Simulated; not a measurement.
The gradient vanishes at this geometry of [ZnH3]−.

```xyz
4

Zn     0.0000     0.0000     0.0000
H     -0.8128     0.0000     1.4077
H     -0.8128     0.0000    -1.4077
H      1.6255     0.0000     0.0000
```
Charge -1, spin multiplicity 1.

### Question
Is this stationary point a minimum or a saddle point for frozen-core MP2/def2-TZVPD, restricted? Give the evidence from the Hessian.

### Answer
Minimum. Harmonic wavenumbers (cm⁻¹): 637, 637, 642, 1529, 1529, 1602. Frozen core orbitals: 5, fewer than the noble-gas cores hold.
